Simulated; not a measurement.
```yaml
crystal:
  periodic: [false, false, false]
  atoms:
    - {symbol: Nb, position_ang: [0.039621, 0.072757, -0.712085]}
    - {symbol: C, position_ang: [0.021572, 0.033587, 1.189318]}
    - {symbol: H, position_ang: [-0.810309, 0.459899, 1.786012]}
    - {symbol: H, position_ang: [0.807583, -0.479717, 1.779881]}
    - {symbol: Cl, position_ang: [2.227079, -0.107206, -1.353306]}
    - {symbol: Cl, position_ang: [-1.216094, 1.875382, -1.345532]}
    - {symbol: Cl, position_ang: [-1.069462, -1.854681, -1.344278]}
basis:
  gaussian: {orbitals: def2-SVPD}
total_charge: 1
magnetization: {spin_polarized: true, initial_magnetization: 1}
hamiltonian: {xc: {name: r2SCAN0}, dispersion: d4}
scf: {lower_state_search: light}
output: {forces: true}
```

```sh
$ dft run in.yaml --threads 4 --pin off --events-out ev --progress --plain --max-ram 3916MiB
```

Shortened log:

```
Functional definition: r2SCAN0
1422 factors; integrals over basis functions are off by at most 1.0e-3 eV
mean field evaluation 1: about -40161.9373 eV, gradient 3.3e1 eV
mean field evaluation 2: about -40148.4243 eV, gradient 6.1e1 eV
mean field evaluation 4: about -40166.8416 eV, gradient 9.7e0 eV
mean field evaluation 8: about -40167.4331 eV, gradient 6.2e-1 eV
mean field evaluation 16: about -40167.4387 eV, gradient 1.8e-3 eV
mean field -40167.43865478 eV, -1476.1261440954 hartree, gradient 8.3e-5 eV, S^2 0.758747; 0 other end points of the search recorded, 0 dependent functions left out
reference -40167.43869387 eV, -1476.1261455319 hartree; 36, 35 occupied and 115, 116 virtual orbitals, 1422 factors
Total energy: -40167.50741955 eV, -1476.1286711541 hartree
Atom 0 at     0.039621     0.072757    -0.712085 Å, force    -0.278290    -0.472618    -4.525481 eV/Å
Atom 1 at     0.021572     0.033587     1.189318 Å, force    -0.122733    -0.231767     3.283337 eV/Å
Atom 2 at    -0.810309     0.459899     1.786012 Å, force     0.274882    -0.109711    -0.124644 eV/Å
Atom 3 at     0.807583    -0.479717     1.779881 Å, force    -0.233689     0.185753    -0.123138 eV/Å
Atom 4 at     2.227079    -0.107206    -1.353306 Å, force    -1.320595     0.251695     0.429765 eV/Å
Atom 5 at    -1.216094     1.875382    -1.345532 Å, force     0.880102    -1.016100     0.423443 eV/Å
Atom 6 at    -1.069462    -1.854681    -1.344278 Å, force     0.800323     1.392748     0.636716 eV/Å
Dipole moment:     0.030843     0.051535     0.752766 e Å
```

Run time 6.5 s (4 threads of Intel Xeon Platinum 8488C on a shared host), peak host memory 0.73 GiB.

In the def2 sets Nb takes a core potential; there is no spin–orbit coupling.

The dipole of an ion depends on the origin.
